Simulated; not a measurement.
Values are calculated unless marked as measured or tabulated.
Ionisation ladder of californium, from Cf LXXXIX to Cf XCVIII. Each ion is in the ground configuration listed by NIST, and IE = E(next ion) - E(this ion), with E = 0 for the bare nucleus. Code: a radial shooting solver on a logarithmic mesh with Libxc functionals. Model: non-relativistic Kohn-Sham, PBE, spin-polarised, spherical densities, point nucleus; open shells are filled with parallel spins first (spin-orbit coupling, left out, can overturn this in heavy ions); relativity is left out, which matters for an element this heavy.

Cf LXXXIX: configuration [Ne]; IE, Delta-SCF (eV) 28418; -e(HOMO) (eV) 28207; HOMO 2p; IE, NIST (eV) 29000; kind theory; error (eV) -582.2
Cf XC: configuration [He] 2s2 2p5; IE, Delta-SCF (eV) 28837; -e(HOMO) (eV) 28628; HOMO 2p down; IE, NIST (eV) 29500; kind theory; error (eV) -663.3
Cf XCI: configuration [He] 2s2 2p4; IE, Delta-SCF (eV) 29247; -e(HOMO) (eV) 29044; HOMO 2p down; IE, NIST (eV) 30000; kind theory; error (eV) -753.1
Cf XCII: configuration [He] 2s2 2p3; IE, Delta-SCF (eV) 29803; -e(HOMO) (eV) 29588; HOMO 2p up; IE, NIST (eV) 30500; kind theory; error (eV) -696.7
Cf XCIII: configuration [He] 2s2 2p2; IE, Delta-SCF (eV) 30231; -e(HOMO) (eV) 30018; HOMO 2p up; IE, NIST (eV) 36500; kind theory; error (eV) -6269.3
Cf XCIV: configuration [He] 2s2 2p1; IE, Delta-SCF (eV) 30649; -e(HOMO) (eV) 30442; HOMO 2p up; IE, NIST (eV) 37100; kind theory; error (eV) -6451.0
Cf XCV: configuration [He] 2s2; IE, Delta-SCF (eV) 31227; -e(HOMO) (eV) 31074; HOMO 2s; IE, NIST (eV) 37900; kind theory; error (eV) -6673.2
Cf XCVI: configuration [He] 2s1; IE, Delta-SCF (eV) 31621; -e(HOMO) (eV) 31468; HOMO 2s up; IE, NIST (eV) 38444; kind theory; error (eV) -6822.4
Cf XCVII: configuration [He]; IE, Delta-SCF (eV) 128989; -e(HOMO) (eV) 128384; HOMO 1s; IE, NIST (eV) 150593; kind theory; error (eV) -21603.6
Cf XCVIII: configuration 1s1; IE, Delta-SCF (eV) 130652; -e(HOMO) (eV) 130043; HOMO 1s up; IE, NIST (eV) 153124; kind theory; error (eV) -22472.2

Reference values: NIST Atomic Spectra Database (exp. = measured, semi-emp. = semi-empirical, theory = theoretical value adopted there). Errors are taken from the NIST values before rounding. The ionisation energy per charge of the ion left behind rises most, in proportion, at Cf XCVII ([He]), from 329.39 to 1329.8 eV. Relativity is left out here, which matters for elements this heavy. Open shells are spherical and high-spin; term and fine-structure splittings are not resolved.

Time and hardware: 10 timed runs behind this took 0.03 to 0.06 s of wall time each (median 0.06 s), on one thread (processor not recorded).
